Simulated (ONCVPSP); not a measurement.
**Pseudopotential generation for rubidium (Rb): ONCV, PBE, scalar-relativistic.**

ONCVPSP 4.0.1 input, shortened (lines: element, Z, core and valence counts, functional; n l f; lmax; l rc ep ncon nbas qcut; lloc lpopt rc5 dvloc0; l nproj debl; icmod fcfact rcfact), PBE, scalar-relativistic:

```
  Rb 37.00    6    3        4      upf
    1    0    2.00
    2    0    2.00
    2    1    6.00
    3    0    2.00
    3    1    6.00
    3    2   10.00
    4    0    2.00
    4    1    6.00
    5    0    1.00
    2
    0    2.60    0.00    4    7    6.00
    1    2.75    0.00    4    8    5.30
    2    2.90    0.02    4    7    3.10
    4    5    2.05    0.00
    0    2    2.10
    1    3    3.90
    2    2    3.60
    0    0.00    0.00
```

All-electron outer shells of the reference configuration (PBE, scalar-relativistic, ld1.x):

```tsv
shell	level (eV)	outermost node (bohr)	outermost maximum (bohr)
3d	-103.96	–	0.39
4s	-31.89	0.62	1.25
4p	-15.96	0.64	1.42
5s	-2.23	1.79	4.38
```

Q: Does the generator finish with these settings?

A: Yes, a potential is produced and its reference levels are reproduced.

Q: Estimate the cutoffs (Ha) at which the residual kinetic energy of the hardest occupied pseudo-wave falls to 1 and 0.1 mHa per electron.

A: 8.8 Ha and 11 Ha. The cutoffs count occupied waves only; projector 2 of the d channel, the hardest unoccupied one, needs 25 Ha at the loose tolerance.

Q: Does the potential have ghost states?

A: No bound ghost flagged; no localised positive-energy state flagged.

Q: Which valence shell sets the plane-wave cutoff?

A: 4s: 9 Ha for 1 mHa per electron, against 7 Ha for 4p.

Q: Tests: 4s2 4p6 5s0; 4s2 4p6 5s0.5; 4s2 4p6 5s0 5p1; 4s2 4p5 5s1. Which has the largest error in its energy relative to the reference configuration, and how large is it?

A: 4s2 4p5 5s1, with -19 meV (all-electron minus pseudo) on +21.14 eV.

The ONCVPSP run behind this took 5.7 s of wall time on one thread (processor not recorded).
